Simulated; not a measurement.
A set of 12 reactions (ligand exchange), with CCSD(T)/CBS values in kJ/mol:

```tsv
reaction	ΔE
`[SiH3][Al]1[CH2][SiH2]1` + H₂S → `[SH][Al]1[CH2][SiH2]1` + SiH₄	-103.0
`COC([SiH3])=S` + `BN[SiH2]Cl` → `BN([SiH3])[SiH2]Cl` + `COC=S`	-55.0
`N[CH]([AlH2])[SiH3]` + `C/C=C/S` → `C/C=C\[S][AlH2]` + `NC[SiH3]`	-120.6
`FC/C=C/[SiH3]` + `[CH3][AlH][OH]` → `[CH3][AlH][O][SiH3]` + `C=CCF`	-105.5
`FC[SiH](F)S` + NH₃ → `N[SiH](F)CF` + H₂S	-5.5
`[NH]=[Mo](=[NH])([NH2])[OH]` + CH₃OH → `C[O][Mo](=[NH])(=[NH])[NH2]` + H₂O	-10.9
`[AlH2][SiH2][SiH3]` + `OBO` → `OBO[SiH2][SiH3]` + `[AlH3]`	-63.5
`C[SiH2][O][GeH3]` + `BNC` → `BN(C)[SiH2]C` + `[OH][GeH3]`	69.0
`C[O][SbH][CH](C)C` + NH₃ → `C[O][SbH][NH2]` + `CCC`	-21.3
`F[SiH](F)[SiH3]` + `N[SiH2]F` → `F[SiH2]N[SiH](F)F` + SiH₄	-95.6
`[F][Hf]([F])([Cl])[Br]` + HCl → `[F][Hf]([F])([Cl])[Cl]` + HBr	1.5
`[BH2][GaH][SiH3]` + H–F → `[BH2][GaH][F]` + SiH₄	-74.8
```

Calculated with an electronic-structure code (gas phase, PBE0-D4/def2-TZVP geometries, no zero-point term in ΔE). CBS: MP2 limit from def2 TZ/QZ plus the TZ coupled-cluster correction, frozen cores. This one scheme is used for every species. Double bonds are as drawn, so ΔE can hold a change between cis and trans. DFT in def2-TZVPP. B3LYP here is the variant with VWN-RPA as its local correlation; programs differ in this. def2 core potentials past Kr. For Br, Ga, Ge, Hf, Mo, Sb outer-core shells are correlated without core-valence functions, which leaves a few kJ/mol of doubt a bond. Scalar relativity is left out up to krypton. Each species was taken in one conformer, which may not be the lowest.

Give the mean, mean absolute and largest difference (level minus CCSD(T)/CBS, kJ/mol) for: PBE-D4, B3LYP-D4, ωB97X-V, ωB97M-V, B2PLYP, r2SCAN, B3LYP, HF/def2-TZVPP, SCS-MP2/def2-TZVPP, CCSD(T)/def2-TZVPP, HF/def2-QZVPP, HF/CBS(def2), MP2/CBS(def2), CCSD/CBS(def2). (Best estimate.)

The program gave:
```csv
level,mean,mean absolute,largest
PBE-D4,8.4,10.3,24.1
B3LYP-D4,-0.5,3.9,-9.6
ωB97X-V,-1.2,4.1,-14.7
ωB97M-V,-2.2,3.6,-10.7
B2PLYP,-2.4,5.3,-16.8
r2SCAN,1.0,4.7,-9.8
B3LYP,-0.3,7.7,-19.4
HF/def2-TZVPP,-10.1,17.0,-36.5
SCS-MP2/def2-TZVPP,-5.1,5.7,-18.9
CCSD(T)/def2-TZVPP,-0.7,1.4,-5.6
HF/def2-QZVPP,-10.8,17.9,-38.8
HF/CBS(def2),-10.9,18.0,-39.1
MP2/CBS(def2),-2.8,4.2,-10.2
CCSD/CBS(def2),-0.9,2.5,-4.0
```

The largest T1 diagnostic in the set is 0.022, for `[NH]=[Mo](=[NH])([NH2])[OH]` (customary mark 0.02).

CCSD(T)/CBS is a level of theory with its own doubt, and the functionals carry their triple-zeta basis error, so these figures describe this set and don't rank the functionals.

Wall-clock times of runs on species here (2 to 17 atoms): PBE-D4/def2-TZVPP single point (44 runs), 0.2 to 7.5 s each on 2 to 4 threads, plus one NVIDIA H100 GPU for 2 of the runs; wB97X-V/def2-TZVPP single point (44 runs), 0.4 to 16 s each on 2 to 4 threads, plus one NVIDIA H100 GPU for 2 of the runs; PBE0-D4/def2-TZVP relaxation (44 runs), 0.6 s to 2.5 min each on 2 to 4 threads, plus one NVIDIA H100 GPU for 2 of the runs; PBE0-D4/def2-TZVP vibrational analysis (38 runs), 0.8 s to 4.2 min each on 2 to 4 threads. They ran on various AMD EPYC, Arm Neoverse and Intel Xeon processors (where recorded). Some hosts and some GPUs were shared, and the program was a development build.
